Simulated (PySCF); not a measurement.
The PySCF input:
```python
from pyscf import gto, scf, dft

mol = gto.M(
    atom='''
C     1.23934433    0.17190487    0.63842054
C     0.06380250   -0.08707201   -0.11758676
C    -1.21885315    0.50306017    0.42635831
O     0.08621174   -0.75116388   -1.15254531
H     1.20948174    0.75363218    1.54197258
H     2.18364825   -0.22055962    0.30383454
H    -1.40875201    0.11743875    1.42591643
H    -2.04962241    0.24579541   -0.22437056
H    -1.13021151    1.58564619    0.48985697
''',
    basis='3-21g',
    spin=1,
    verbose=3,
)

mf = dft.UKS(mol)
mf.xc = 'pbe0'
mf.kernel()
```

Q: What does this run give for the HOMO energy, Mulliken (on the basis functions themselves) charges in atom order, nuclear repulsion energy, total energy, dipole moment, <S^2>?

A: 
| Item | Result |
|---|---|
| HOMO energy | -6.83 eV |
| Mulliken (on the basis functions themselves) charges in atom order | C1 -0.40, C2 0.35, C3 -0.71, O4 -0.44, H5 0.23, H6 0.25, H7 0.24, H8 0.25, H9 0.24 |
| nuclear repulsion energy | 112.5993 Eh |
| total energy | -191.2054 Eh |
| dipole moment | 2.76 D |
| <S^2> | 0.773 |

These values belong to the state on which the SCF converged, which isn't shown to be the lowest.
